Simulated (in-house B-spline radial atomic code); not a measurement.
Configurations of Bh III (Bh2+), with energies counted from [Rn] 5f14 6d4 7s1. Computed with a radial B-spline atomic code at the basis-set limit: Dirac-Hartree-Fock, average of configuration, Fermi nucleus of rms radius 5.97332 fm. Energies include first-order Breit, QED and recoil terms.

Occupations are held fixed; configurations that lie above the ionisation limit could autoionise.

| configuration | E - E(ref) (eV) | highest orbital | its <r> (bohr) |
| --- | --- | --- | --- |
| [Rn] 5f14 6d4 7p1 | 8.361 | 7p3/2 | 3.743 |
| [Rn] 5f14 6d4 8s1 | 14.022 | 8s1/2 | 5.627 |
| [Rn] 5f14 6d3 6f1 7s1 | 17.486 | 6f5/2 | 5.508 |
| [Rn] 5f14 6d3 7s1 10g1 | 24.241 | 10g7/2 | 46.5 |
| [Rn] 5f13 6d5 7s1 | 34.776 | 7s1/2 | 2.591 |
| [Rn] 5f13 6d4 7s1 8p1 | 52.818 | 8p3/2 | 7.036 |
| [Rn] 5f13 6d4 7s1 10p1 | 57.994 | 10p3/2 | 16.75 |
| [Xe] 4f14 5d10 5f14 6s2 6p5 6d4 6f1 7s1 | 65.422 | 6f5/2 | 5.427 |
| [Xe] 4f14 5d10 5f14 6s2 6p5 6d4 7s1 9g1 | 71.944 | 9g7/2 | 37.01 |

Order these further configurations by energy, lowest first.
A. [Rn] 5f14 6d3 7s1 8p1
B. [Rn] 5f14 6d3 7s1 11g1
C. [Rn] 5f14 6d4 10p1
D. [Rn] 5f14 6d4 9f1
E. [Rn] 5f14 6d3 7s1 7f1

A (16.701 eV), E (20.361 eV), C (21.55 eV), D (22.616 eV), B (24.455 eV).

How far above the reference does [Rn] 5f14 6d4 10s1 lie?

20.897 eV; its least bound orbital is 10s1/2 with <r> = 14.37 bohr.

How far above the reference does [Rn] 5f13 6d4 7s1 8g1 lie?

59.769 eV; its least bound orbital is 8g7/2 with <r> = 28.54 bohr.

How far above the reference does [Rn] 5f14 6d4 11f1 lie?

23.637 eV; its least bound orbital is 11f7/2 with <r> = 37.63 bohr.

Run times: 19 timed runs behind this needed 1.4 to 5.6 s of wall time each (median 1.6 s), on one thread (processor not recorded).
